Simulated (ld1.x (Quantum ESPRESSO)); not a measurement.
## Am (Z = 95): excitation energies, all-electron against RRKJ

```
Element                 : americium (Am)
Generator               : ld1.x (Quantum ESPRESSO) 7.5
Type                    : norm-conserving RRKJ (Kleinman–Bylander form)
Functional              : PBEsol
Relativity              : scalar-relativistic
Frozen core             : [Xe] 4f14 5d10 5f7
Valence charge          : 10
Reference configuration : 6s2 6p6 6d0 7s1.5 7p0.5
Partial waves           : 6p (bound): rc 2.85 bohr; 6d (bound, empty): rc 4.05 bohr; 6s (bound): rc 1.60 bohr
Local potential         : the s channel
Core correction         : Bessel-smoothed model core, default radius (core density twice the valence density)
rho0                    : 0.001
```

Occupied shells without a wave of their own: 7p, 7s. They enter only through the test configuration that unscreens the potential, and ld1.x also counts them in the model core charge.

Energies are relative to the spin-unpolarised reference configuration 6s2 6p6 6d0 7s1.5 7p0.5; without spin polarisation the order of configurations can differ from experiment.

ld1.x takes every shell without a wave as core, so the model core holds the 7p, 7s electrons as well and exchange and correlation see them twice. This cancels in the reference configuration, but the file is broken for other ones, and its errors say nothing about a proper core correction.

```csv
valence configuration,charge,ΔE all-electron (eV),error AE − PS (meV)
6s2 6p6 6d0 7s2 7p0,0,-1.525,+15
6s2 6p6 6d0 7s1 7p0,+1,4.893,-271
6s2 6p6 6d0 7s0 7p0,+2,16.693,-1061
6s2 6p6 6d0 7s0 7p2,0,4.892,-234
6s2 6p5 6d0 7s2 7p0,+1,26.003,-583
6s2 6p6 6d0.5 7s1.5 7p0,0,-0.165,-30
6s2 6p6 6d1 7s0 7p0,+1,7.245,-457
```

Levels in the configuration 6s2 6p6 6d0 7s0 7p0:

```json
{"level": "6s", "all-electron (eV)": "-64.564", "pseudo (eV)": "-65.601"}
{"level": "6p", "all-electron (eV)": "-36.519", "pseudo (eV)": "-37.404"}
```

These tests converged, but a pseudo level misses the all-electron one widely, so the file describes the atom poorly there or has found another state: 6s2 6p6 6d0 7s0 7p0: empty 7s by 7.6 eV (a node warning on the way).

Cost: the run behind this took 2 s (wall time) on one thread (processor not recorded).
